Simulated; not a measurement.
The numbers below are computed, except where a source is named.
All-electron atom: Th8+ in [Hg] 6p2 (the NIST ground configuration). Level of theory: non-relativistic Kohn-Sham, TPSS, spin-polarised, spherical densities, point nucleus; open shells are filled with parallel spins first (spin-orbit coupling, left out, can overturn this in heavy ions); meta-GGA in the generalised Kohn-Sham scheme; relativity is left out, which matters for an element this heavy (a radial shooting solver on a logarithmic mesh with Libxc functionals).

X-ray form factor f0, the Fourier transform of the density (f0(0) = 82):

sin(theta)/lambda (1/angstrom)  f0 (electrons)
0.05                                    81.401
0.1                                     79.684
0.15                                    77.069
0.2                                     73.849
0.25                                    70.316
0.3                                     66.708
0.4                                     59.829
0.5                                     53.734
0.6                                     48.440
0.8                                     39.977
1                                       33.691
1.25                                    27.526
1.5                                     22.546
2                                       16.147

Time and hardware: the calculation behind this took 0.23 s (wall time) on one thread (processor not recorded).
